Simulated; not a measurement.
`[CH3][SnH]([CH3])[AlH2]` + `CCC(=O)O` → `CCC(=O)OC` + `[CH3][SnH2][AlH2]`  (substitution at a C–Sn bond)

Gas-phase electronic energies from the program, PBE0-D4/def2-TZVP geometries. CCSD(T)/CBS is the MP2 limit (def2-TZVPP, def2-QZVPP) plus CCSD(T) − MP2 in def2-TZVPP, frozen cores. Functionals use def2-TZVPP. def2 core potentials past Kr. For Sn outer-core shells are correlated without core-valence functions, which leaves a few kJ/mol of doubt a bond. One conformer a species, not always the lowest.

`[CH3][SnH]([CH3])[AlH2]`:

Cartesian coordinates in Å:
```
C -0.955 -1.218 1.310
Sn -0.368 -0.038 -0.394
C -0.147 1.996 0.284
Al 1.787 -0.970 -1.655
H -1.131 -2.252 1.016
H -0.171 -1.197 2.069
H -1.872 -0.811 1.738
H -1.708 -0.045 -1.481
H -1.085 2.336 0.725
H 0.109 2.651 -0.549
H 0.640 2.059 1.036
H 2.639 -0.032 -2.618
H 2.261 -2.479 -1.480
```

`CCC(=O)O`:

```xyz
11

C     0.686   -0.431   -1.237
C     0.419    0.426   -0.018
C    -0.750   -0.052    0.792
O    -1.434   -1.008    0.548
O    -0.962    0.731    1.866
H    -0.179   -0.446   -1.901
H     0.895   -1.463   -0.951
H     1.542   -0.047   -1.793
H     1.285    0.462    0.651
H     0.222    1.468   -0.289
H    -1.724    0.359    2.332
```

`CCC(=O)OC`:

Z-matrix (Å, degrees):
```
C
C 1 1.514
H 1 1.091 2 110.5
H 1 1.091 2 111.0 3 120.4
H 1 1.091 2 111.0 3 -120.3
C 2 1.503 1 112.9 3 -179.8
H 2 1.095 1 111.6 3 -58.8
H 2 1.094 1 111.7 3 58.9
O 6 1.341 2 111.0 1 -179.2
O 6 1.201 2 125.7 1 0.8
C 9 1.423 6 115.3 2 -179.9
H 11 1.088 9 105.9 6 179.8
H 11 1.091 9 110.7 6 -60.5
H 11 1.091 9 110.7 6 60.1
```

`[CH3][SnH2][AlH2]`:

Cartesian coordinates in Å:
```
C -1.254 0.841 -1.012
Sn -0.355 -0.749 0.126
Al 2.037 -0.166 1.136
H -2.232 0.526 -1.376
H -1.374 1.726 -0.386
H -0.622 1.095 -1.863
H -1.457 -1.167 1.377
H -0.278 -2.130 -0.894
H 2.657 1.290 0.977
H 2.878 -1.266 1.916
```

| level | ΔE (kcal/mol) |
| --- | --- |
| PBE-D4 | 15.3 |
| MP2/def2-TZVPP | 17.8 |

Problem. What does CCSD(T)/CBS give? (Best estimate.)

Solution. The program gave: +16.8 kcal/mol. The listed levels differ from it by -1.5, 1.0 kcal/mol.

Largest T1 diagnostic among the species: 0.014.

In def2-TZVPP, CCSD(T) changes the Hartree–Fock value by +3.6 kcal/mol (the triples alone add +0.3 kcal/mol) and MP2 changes it by +5.8 kcal/mol.

CCSD(T)/CBS has its own doubt, a few kJ/mol and more with outer-core shells, so smaller differences from it don't rank the levels.

Wall times of runs on species here (10 to 14 atoms): PBE-D4/def2-TZVPP single point (4 runs), 2 to 4.7 s each on 2 to 4 threads; MP2/def2-QZVPP single point (4 runs), 14 to 32 s each on 2 to 4 threads, plus one NVIDIA H100 GPU for one of the runs; PBE0-D4/def2-TZVP relaxation (4 runs), 16 s to 2.5 min each on 2 to 4 threads, plus one NVIDIA H100 GPU for one of the runs; CCSD(T)/def2-TZVPP single point (4 runs), 11 s to 5.1 min each on 2 to 4 threads, plus one NVIDIA H100 GPU for one of the runs. The processor was Arm Neoverse V1 (where recorded). Some hosts and some GPUs were shared, so the times are rough. The program was a development build.
